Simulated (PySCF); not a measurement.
```xyz
3
charge 0 multiplicity 1, angstrom
Ac    0.0000    0.0000   -0.0451
O     0.0000    0.0000   -2.0103
F     0.0000    0.0000    2.2267
```

Method: PBE0 in PySCF with Ac Stuttgart RSC 1997 with ECP60, O def2-SVP, F def2-SVP; scalar-relativistic core potentials, no spin–orbit coupling; density-fitted integrals.

This geometry of AcOF is a stationary point at this level.

Task: What is the point group?

Result: C∞v.

Task: Is it a minimum?

Result: No: it has 2 imaginary modes (one degenerate set), at 127i cm⁻¹ (π).

Task: Which band is strongest in the infrared?

Result: 748 cm⁻¹ (σ+), 264 km/mol.

Task: Give the atomic charges and bond orders.

Result: 
```tsv
atom	Mulliken	Löwdin	polar tensor	Mayer order to Ac1
Ac1	0.96	0.63	2.12	–
O2	-0.48	-0.31	-1.25	2.29
F3	-0.48	-0.32	-0.87	0.95
```

Only a few start shapes were tried, so a lower isomer may exist. At this level a singlet minimum of Cs symmetry lies 55 kJ/mol below this structure. With an element this heavy the missing spin–orbit coupling can shift these numbers.

Cost: of two timed runs behind this (inputs of 3 atoms), the shorter took 35 s of wall time and the longer 48 s, on 4 threads (processor not recorded).
